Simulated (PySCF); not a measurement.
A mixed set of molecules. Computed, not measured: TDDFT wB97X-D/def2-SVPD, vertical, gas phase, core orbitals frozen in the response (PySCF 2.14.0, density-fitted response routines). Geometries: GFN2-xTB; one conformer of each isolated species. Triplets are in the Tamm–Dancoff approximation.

Question: Rank by computed HOMO energy, lowest first.
A. `N#CCC1CSC1`
B. `c1cnsn1`
C. `O=C1C[C@H](OCF)[SiH2]1`
D. `Fc1cncnn1`
E. `CCN1CCC=N1`
F. `CCC[P@@H](=O)CO`
G. `C=C[SiH2]P[SiH3]`
H. `C(/C=N/NCC)=C`

Answer: B (-9.92 eV), F (-9.53 eV), D (-9.40 eV), G (-8.97 eV), C (-8.71 eV), A (-8.57 eV), H (-7.54 eV), E (-7.39 eV).

```tsv
SMILES	HOMO (eV)	S1 (eV)	gap (eV)	first f ≥ 0.01 (nm)	T1 (eV)	LUMO (eV)	S1 mainly
c1cnsn1	-9.92	5.10	9.98	217	4.12	0.07	H-1→L (99%)
CCC[P@@H](=O)CO	-9.53	6.96	11.60	168	6.68	2.07	H→L (68%)
Fc1cncnn1	-9.40	3.26	8.62	221	2.61	-0.79	H→L (99%)
C=C[SiH2]P[SiH3]	-8.97	6.16	10.24	201	4.48	1.27	H→L+1 (75%)
O=C1C[C@H](OCF)[SiH2]1	-8.71	3.19	8.86	217	2.60	0.14	H→L (96%)
N#CCC1CSC1	-8.57	4.69	9.94	203	4.26	1.37	H→L (91%)
C=C/C=N/NCC	-7.54	5.04	8.60	246	2.87	1.06	H→L (95%)
CCN1CCC=N1	-7.39	5.31	9.65	233	3.53	2.25	H→L (94%)
```

H and L stand for HOMO and LUMO.

- `c1cnsn1`: Löwdin shares by element: HOMO sulfur 43%, carbon 38%, nitrogen 8% or more; LUMO nitrogen 47%, sulfur 25%, carbon 12% or more (atoms not listed hold the other 16%).
- `CCC[P@@H](=O)CO`: Löwdin shares by element: HOMO oxygen 54%, carbon 15% or more, phosphorus 14% (atoms not listed hold the other 17%); LUMO carbon 18% or more, oxygen 12% or more, phosphorus 11% (atoms not listed hold the other 58%).
- `Fc1cncnn1`: Löwdin shares by element: HOMO nitrogen 78%, carbon 7% or more (atoms not listed hold the other 15%); LUMO nitrogen 63%, carbon 21% or more (atoms not listed hold the other 16%).
- `C=C[SiH2]P[SiH3]`: Löwdin shares by element: HOMO phosphorus 62%, silicon 21%, hydrogen 6% or more; LUMO carbon 63%, silicon 12% or more, hydrogen 5% or more (atoms not listed hold the other 20%).
- `O=C1C[C@H](OCF)[SiH2]1`: Löwdin shares by element: HOMO oxygen 46% or more, carbon 31% or more, silicon 14%; LUMO carbon 43% or more, oxygen 26% or more, silicon 14% (atoms not listed hold the other 18%).
- `N#CCC1CSC1`: Löwdin shares by element: HOMO sulfur 71%, carbon 19% or more; LUMO sulfur 62%, carbon 21% or more (atoms not listed hold the other 17%).
- `C=C/C=N/NCC`: Löwdin shares by element: HOMO nitrogen 44%, carbon 32% or more (atoms not listed hold the other 24%); LUMO carbon 52% or more, nitrogen 25% or more (atoms not listed hold the other 22%).
- `CCN1CCC=N1`: Löwdin shares by element: HOMO nitrogen 53%, carbon 24% or more (atoms not listed hold the other 23%); LUMO nitrogen 40%, carbon 35% or more (atoms not listed hold the other 25%).

Cost: 8 timed runs behind this (TDDFT wB97X-D/def2-SVPD; inputs of 7 to 18 atoms) took 8.8 s to 2.9 min of wall time each (median 55 s), on one thread of Arm Neoverse N1 or Arm Neoverse V2 (where recorded). Some hosts were shared with other jobs.
